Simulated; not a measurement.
Gas-phase electronic energies from the program, PBE0-D4/def2-TZVP geometries. CBS: MP2 limit from def2 TZ/QZ plus the TZ coupled-cluster correction, frozen cores. This one scheme is used for every species. DFT in def2-TZVPP. B3LYP here is the variant with VWN-RPA as its local correlation; programs differ in this. For Br outer-core shells are correlated without core-valence functions, which leaves a few kJ/mol of doubt a bond. Scalar relativity is left out up to krypton. Each species was taken in one conformer, which may not be the lowest.

`[SiH3][CH2][AlH][Br]` + NH₃ → `[NH2][AlH][CH2][SiH3]` + HBr  (ligand exchange at the Al–Br bond)

`[SiH3][CH2][AlH][Br]`:

Cartesian coordinates in Å:
```
Si -1.065 -0.761 -0.666
C 0.212 0.596 -0.514
Al 1.052 0.688 1.227
Br 2.750 -0.742 1.659
H -2.098 -0.611 0.398
H -1.757 -0.735 -1.984
H -0.423 -2.091 -0.494
H -0.274 1.555 -0.727
H 0.979 0.424 -1.277
H 0.623 1.676 2.379
```

NH₃:

Z-matrix (Å, degrees):
```
N
H 1 1.013
H 1 1.013 2 107.1
H 1 1.013 2 107.1 3 -114.5
```

`[NH2][AlH][CH2][SiH3]`:

Z-matrix (Å, degrees):
```
C
Al 1 1.952
Si 1 1.861 2 113.9
H 1 1.097 2 108.5 3 -120.4
H 1 1.095 2 109.6 3 123.2
N 2 1.767 1 118.2 3 47.6
H 2 1.585 1 124.0 3 -132.1
H 3 1.490 1 113.2 2 179.1
H 3 1.490 1 110.2 2 -60.5
H 3 1.490 1 110.6 2 58.3
H 6 1.007 2 125.1 1 -1.6
H 6 1.007 2 124.7 1 179.6
```

HBr:

```xyz
2

Br   -0.313    0.197    0.606
H     0.313   -0.197   -0.606
```

Problem. Is it downhill or uphill in electronic energy at CCSD(T)/CBS, and by how much? (Estimate.)

Solution. Computed: Uphill: ΔE = +0.78 eV.

Problem. What do these levels give: PBE0-D4, ωB97M-V, B2PLYP, PBE, PBE0, B3LYP, MP2/def2-TZVPP, CCSD(T)/def2-TZVPP, MP2/def2-QZVPP, SCS-MP2/def2-QZVPP, HF/CBS(def2), CCSD/CBS(def2)? (Best estimate.)

Solution. The program gave: PBE0-D4 0.80, ωB97M-V 0.75, B2PLYP 0.74, PBE 0.75, PBE0 0.80, B3LYP 0.72, MP2/def2-TZVPP 0.78, CCSD(T)/def2-TZVPP 0.74, MP2/def2-QZVPP 0.80, SCS-MP2/def2-QZVPP 0.77, HF/CBS(def2) 0.85, CCSD/CBS(def2) 0.79 eV.

Largest T1 diagnostic among the species: 0.011.

In def2-TZVPP, CCSD(T) changes the Hartree–Fock value by −0.12 eV (the triples alone add −0.01 eV) and MP2 changes it by −0.08 eV. From PBE to PBE0 (25 % exact exchange), in def2-TZVPP and without D4, ΔE moves by +0.05 eV.

Wall times of runs on species here (2 to 12 atoms): B97M-V/def2-TZVPP single point (3 runs), 1.2 to 6 s each on 2 to 4 threads; PBE0-D4/def2-TZVPP single point (4 runs), 0.46 to 3.6 s each on 2 to 4 threads; PBE0-D4/def2-TZVP vibrational analysis (3 runs), 3.5 s to 2.4 min each on 2 to 4 threads; CCSD(T)/def2-QZVPP single point (2 runs), 6.5 to 10 s each on 2 threads; MP2/def2-QZVPP single point (2 runs), 24 to 29 s each on 4 threads; CCSD(T)/def2-TZVPP single point (4 runs), 0.89 s to 2.7 min each on 2 to 4 threads. They ran on various AMD EPYC and Arm Neoverse processors. The hosts were shared, and the program was a development build.
